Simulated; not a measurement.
Computed with an electronic-structure code on PBE0-D4/def2-TZVP structures; ΔE is electronic, products minus reactants. CBS: MP2 limit from def2 TZ/QZ plus the TZ coupled-cluster correction, frozen cores. Functionals use def2-TZVPP. B3LYP here is the variant with VWN-RPA as its local correlation; programs differ in this. For Ge outer-core shells are correlated without core-valence functions, which leaves a few kJ/mol of doubt a bond. Scalar relativity is left out up to krypton. One conformer a species, not always the lowest.

Consider the redistribution: `N=C1OB1[SiH3]` + `[F][GeH]1[CH2][O]1` → `N=C1OB1F` + `[SiH3][GeH]1[CH2][O]1`.

| level | ΔE (kJ/mol) | difference from CCSD(T)/CBS |
| --- | --- | --- |
| PBE-D4 | -112.6 | -5.8 |
| B3LYP-D4 | -111.2 | -4.4 |
| ωB97X-V | -97.8 | 9.0 |
| PBE | -111.2 | -4.4 |
| r2SCAN | -111.3 | -4.5 |
| PBE0 | -110.5 | -3.7 |
| B3LYP | -108.8 | -2.0 |
| MP2/def2-TZVPP | -109.5 | -2.7 |
| SCS-MP2/def2-TZVPP | -102.4 | 4.4 |
| CCSD/def2-TZVPP | -103.7 | 3.1 |
| CCSD(T)/def2-TZVPP | -105.3 | 1.5 |
| HF/def2-QZVPP | -92.8 | 14.0 |
| MP2/def2-QZVPP | -109.6 | -2.8 |
| HF/CBS(def2) | -92.5 | 14.3 |
| MP2/CBS(def2) | -111.0 | -4.2 |
| CCSD/CBS(def2) | -105.2 | 1.6 |
| CCSD(T)/CBS | -106.8 | 0 |

Largest T1 diagnostic among the species: 0.017.

In def2-TZVPP, CCSD(T) changes the Hartree–Fock value by −10.3 kJ/mol (the triples alone add −1.6 kJ/mol) and MP2 changes it by −14.6 kJ/mol.

CCSD(T)/CBS has its own doubt, a few kJ/mol and more with outer-core shells, so smaller differences from it don't rank the levels.

Wall times of runs on species here (6 to 10 atoms): PBE-D4/def2-TZVPP single point (4 runs), 1.8 to 2.5 s each on 2 to 4 threads; B3LYP-D4/def2-TZVPP single point (4 runs), 2.8 to 4.2 s each on 2 to 4 threads; PBE0-D4/def2-TZVP relaxation (4 runs), 32 to 33 s each on 2 to 4 threads; PBE0-D4/def2-TZVP vibrational analysis (3 runs), 69 s to 1.8 min each on 2 threads. They ran on various Arm Neoverse and Intel Xeon processors. The hosts were shared, and the program was a development build.
